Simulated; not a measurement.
Consider the formal exchange of groups at a W–N bond: `C[N](C)[W](=[O])(=[O])[F]` + CH₄ → `[CH3][W](=[O])(=[O])[F]` + dimethylamine.

Computed with an electronic-structure code on PBE0-D4/def2-TZVP structures; ΔE is electronic, products minus reactants. CBS: MP2 limit from def2 TZ/QZ plus the TZ coupled-cluster correction, frozen cores. This one scheme is used for every species. DFT in def2-TZVPP. B3LYP here is the variant with VWN-RPA as its local correlation; programs differ in this. HSE06 is defined as in plane-wave codes. Elements past krypton have def2 core potentials. For W outer-core shells are correlated without core-valence functions, which leaves a few kJ/mol of doubt a bond. One conformer a species, not always the lowest.

`C[N](C)[W](=[O])(=[O])[F]`:

Cartesian coordinates in Å:
```
C 0.003 -0.283 -1.500
N -0.015 0.095 -0.098
C 0.406 1.465 0.134
W -0.385 -1.145 1.320
O 0.543 -0.667 2.672
O 0.074 -2.697 0.775
F -2.211 -1.113 1.737
H -0.709 0.326 -2.066
H 1.003 -0.127 -1.922
H -0.262 -1.333 -1.623
H 1.407 1.630 -0.280
H -0.287 2.161 -0.351
H 0.433 1.688 1.200
```

CH₄:

Z-matrix (Å, degrees):
```
C
H 1 1.090
H 1 1.090 2 109.5
H 1 1.090 2 109.5 3 -120.0
H 1 1.090 2 109.5 3 120.0
```

`[CH3][W](=[O])(=[O])[F]`:

Z-matrix (Å, degrees):
```
C
W 1 2.101
H 1 1.094 2 109.4
H 1 1.094 2 109.5 3 -120.3
H 1 1.092 2 110.9 3 119.8
O 2 1.698 1 104.7 3 -177.0
O 2 1.698 1 104.7 3 -62.9
F 2 1.860 1 110.8 3 60.0
```

`CNC`:

Cartesian coordinates in Å:
```
C 1.157 0.004 0.349
N 0.133 0.323 -0.619
C -1.159 -0.219 -0.265
H 2.098 0.481 0.068
H 1.326 -1.077 0.358
H 0.910 0.306 1.381
H 0.066 1.326 -0.729
H -1.114 -1.312 -0.289
H -1.908 0.096 -0.994
H -1.508 0.074 0.740
```

| level | ΔE (kJ/mol) | difference from CCSD(T)/CBS |
| --- | --- | --- |
| LDA (SPW92) | 112.0 | 1.7 |
| PBE-D4 | 109.5 | -0.8 |
| revPBE-D4 | 110.9 | 0.6 |
| r2SCAN-D4 | 112.8 | 2.5 |
| B97M-V | 111.2 | 0.9 |
| PBE0-D4 | 106.3 | -4.0 |
| B3LYP-D4 | 114.0 | 3.7 |
| r2SCANh-D4 | 111.0 | 0.7 |
| r2SCAN0-D4 | 108.3 | -2.0 |
| HSE06-D4 | 106.2 | -4.1 |
| CAM-B3LYP-D4 | 111.3 | 1.0 |
| ωB97X-V | 106.4 | -3.9 |
| ωB97M-V | 104.5 | -5.8 |
| B2PLYP | 111.1 | 0.8 |
| PBE-QIDH | 108.3 | -2.0 |
| PBE | 103.4 | -6.9 |
| revPBE | 99.2 | -11.1 |
| r2SCAN | 111.0 | 0.7 |
| PBE0 | 100.8 | -9.5 |
| B3LYP | 104.4 | -5.9 |
| r2SCANh | 109.0 | -1.3 |
| r2SCAN0 | 106.1 | -4.2 |
| HSE06 | 100.8 | -9.5 |
| BHLYP | 102.5 | -7.8 |
| CAM-B3LYP | 105.4 | -4.9 |
| LC-ωPBE | 100.3 | -10.0 |
| HF/def2-SVP | 100.2 | -10.1 |
| MP2/def2-SVP | 126.6 | 16.3 |
| CCSD/def2-SVP | 113.5 | 3.2 |
| HF/def2-TZVPP | 95.0 | -15.3 |
| MP2/def2-TZVPP | 120.7 | 10.4 |
| SCS-MP2/def2-TZVPP | 116.0 | 5.7 |
| CCSD/def2-TZVPP | 106.6 | -3.7 |
| CCSD(T)/def2-TZVPP | 112.4 | 2.1 |
| HF/def2-QZVPP | 94.1 | -16.2 |
| MP2/def2-QZVPP | 119.2 | 8.9 |
| SCS-MP2/def2-QZVPP | 114.4 | 4.1 |
| HF/CBS(def2) | 94.0 | -16.3 |
| MP2/CBS(def2) | 118.6 | 8.3 |
| CCSD/CBS(def2) | 104.5 | -5.8 |
| CCSD(T)/CBS | 110.3 | 0 |

Largest T1 diagnostic among the species: 0.023, so the coupled-cluster value is less sure than usual.

The D4 term adds +9.6 kJ/mol with B3LYP and +5.5 kJ/mol with PBE0; it sums over pairs of atoms, weighted by their polarisabilities, and B3LYP, whose exchange is more repulsive, gets the larger term. From r2SCAN to r2SCAN0 (25 % exact exchange), in def2-TZVPP and without D4, ΔE moves by −4.9 kJ/mol. In def2-TZVPP, CCSD(T) changes the Hartree–Fock value by +17.4 kJ/mol (the triples alone add +5.8 kJ/mol) and MP2 changes it by +25.7 kJ/mol.

CCSD(T)/CBS has its own doubt, a few kJ/mol and more with outer-core shells, so smaller differences from it don't rank the levels.

Wall-clock times of runs on species here (5 to 13 atoms): revPBE-D4/def2-TZVPP single point (4 runs), 0.25 to 9.5 s each on 2 to 4 threads, plus one NVIDIA H100 GPU for one of the runs; CAM-B3LYP-D4/def2-TZVPP single point (4 runs), 0.35 to 14 s each on 2 to 4 threads, plus one NVIDIA H100 GPU for one of the runs; r2SCAN-D4/def2-TZVPP single point (4 runs), 0.6 to 15 s each on 2 to 4 threads, plus one NVIDIA H100 GPU for one of the runs; CCSD(T)/def2-QZVPP single point, 4.8 s on 2 threads; MP2/def2-QZVPP single point (3 runs), 11 to 12 s each on 2 to 4 threads, plus one NVIDIA H100 GPU for one of the runs; PBE0-D4/def2-TZVP vibrational analysis (4 runs), 1.7 s to 2.3 min each on 2 to 4 threads, plus one NVIDIA H100 GPU for one of the runs. They ran on AMD EPYC 7R13 or Intel Xeon Platinum 8488C (where recorded). Some hosts and some GPUs were shared, and the program was a development build.
